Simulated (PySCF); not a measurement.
Computed shifts of a molecule C5H6O2, PBE/pcSseg-1 (PySCF), GIAO, gas phase, equivalent atoms averaged, in ppm (number of nuclei): ¹³C: 119.8 (1), 105.2 (1), 86.3 (1), 82.5 (1), 29.3 (1). ¹H: 6.91 (1), 6.70 (1), 2.82 (1), 1.87 (3). References: ¹³C against TMS (σ = 182.0 ppm); ¹⁷O against H2O (σ = 334.3 ppm); ¹H against TMS (σ = 31.49 ppm), references at their B3LYP-D3(BJ)/def2-TZVP geometries, non-relativistic. Geometry: ωB97X-D3(BJ)/def2-SVP. The values are those of a single conformer.

Problem. Identify the compound among the candidates.
A) C=C=CC(=O)OC
B) C#C[C@H]1O[C@@H](C)O1
C) C=C=C1OC(C)O1
D) C=C1COC=CO1

Solution. B, C#C[C@H]1O[C@@H](C)O1
